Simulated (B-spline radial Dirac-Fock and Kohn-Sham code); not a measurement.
Binding energies of Pu¹⁴⁺

System: the Pu¹⁴⁺ ion in the configuration [Xe] 4f14 5d10 6s2; nuclear rms radius 5.8948 fm (A = 244).

The run's input, task.json:

```json
{"items": [{
  "Z": 94,
  "q": 14,
  "cfg": [[1, 0, 2], [2, 0, 2], [2, 1, 6], [3, 0, 2], [3, 1, 6], [3, 2, 10], [4, 0, 2], [4, 1, 6], [4, 2, 10], [4, 3, 14], [5, 0, 2], [5, 1, 6], [5, 2, 10], [6, 0, 2]],
  "A": 244,
  "rrms": 5.8948,
  "do": ["binding"]
}]}
```

Run with: `python xray_run.py task.json out`

Model: ΔSCF Dirac-Fock with Breit, self-energy and vacuum polarisation, finite nucleus, configuration average. Program: a B-spline atomic structure program. No correlation. Energies are counted from the vacuum level.

All terms are in eV, carry their sign (relaxation lowers the binding energy) and add up to the binding energy; ⟨r⟩ is the mean radius of the orbital in the initial state.

| subshell | −ε (Koopmans) | relaxation | Gaunt | retardation | self-energy | vacuum polarisation | binding energy | ⟨r⟩ (bohr) |
| --- | --- | --- | --- | --- | --- | --- | --- | --- |
| K (1s) | 122934.9 | -99.64 | -572.86 | 55.51 | -372.64 | 95.97 | 122041.2 | 0.013 |
| L1 (2s) | 23541.6 | -56.90 | -70.45 | 5.52 | -61.78 | 15.39 | 23373.3 | 0.055 |
| L2 (2p1/2) | 22700.7 | -62.90 | -118.67 | 11.17 | -6.03 | 1.94 | 22526.2 | 0.044 |
| L3 (2p3/2) | 18435.0 | -56.39 | -74.40 | 17.93 | -5.68 | -0.46 | 18316.0 | 0.055 |
| M1 (3s) | 6254.7 | -29.45 | -14.08 | 1.11 | -14.50 | 3.61 | 6201.4 | 0.142 |
| M2 (3p1/2) | 5872.2 | -31.10 | -23.67 | 1.81 | -1.78 | 0.50 | 5818.0 | 0.134 |
| M3 (3p3/2) | 4873.8 | -27.57 | -14.36 | 3.65 | -1.50 | -0.15 | 4833.9 | 0.152 |
| M4 (3d3/2) | 4274.4 | -31.32 | -10.56 | 1.04 | 0.93 | -0.16 | 4234.3 | 0.131 |
| M5 (3d5/2) | 4075.8 | -30.17 | -7.43 | 1.14 | 0.43 | -0.15 | 4039.6 | 0.137 |
| N1 (4s) | 1840.6 | -10.80 | -3.30 | 0.27 | -3.88 | 0.97 | 1823.8 | 0.309 |
| N2 (4p1/2) | 1665.6 | -11.00 | -5.63 | 0.42 | -0.39 | 0.12 | 1649.2 | 0.307 |
| N3 (4p3/2) | 1398.7 | -9.26 | -3.09 | 0.89 | -0.32 | -0.05 | 1386.9 | 0.342 |
| N4 (4d3/2) | 1120.6 | -9.57 | -1.79 | 0.15 | 0.30 | -0.06 | 1109.6 | 0.338 |
| N5 (4d5/2) | 1071.5 | -9.06 | -1.04 | 0.18 | 0.17 | -0.05 | 1061.7 | 0.349 |
| N6 (4f5/2) | 704.3 | -9.96 | 0.02 | -0.09 | 0.27 | -0.04 | 694.5 | 0.336 |
| N7 (4f7/2) | 691.5 | -9.68 | 0.36 | -0.08 | 0.22 | -0.04 | 682.2 | 0.341 |
| O1 (5s) | 609.4 | -2.28 | -0.79 | 0.06 | -0.98 | 0.25 | 605.6 | 0.637 |
| O2 (5p1/2) | 536.6 | -2.18 | -1.30 | 0.09 | -0.06 | 0.02 | 533.2 | 0.660 |
| O3 (5p3/2) | 470.0 | -1.68 | -0.67 | 0.21 | -0.05 | -0.02 | 467.8 | 0.729 |
| O4 (5d3/2) | 358.1 | -1.45 | -0.28 | 0.02 | 0.09 | -0.02 | 356.5 | 0.791 |
| O5 (5d5/2) | 347.6 | -1.31 | -0.13 | 0.03 | 0.06 | -0.02 | 346.2 | 0.814 |
| P1 (6s) | 258.9 | -0.31 | -0.24 | 0.02 | -0.30 | 0.08 | 258.2 | 1.228 |

For the deepest level, K (1s), the Breit terms make up -0.424 % of the binding energy, QED -0.227 % and orbital relaxation -0.082 %.

Going to the tabulated ground configuration of the next ion removes an electron from P1 (6s), computed at 258.2 eV. NIST lists 258 ± 3 eV as the ionisation energy of this species (theoretical), -0.17 eV from the computed value, within the stated uncertainty.
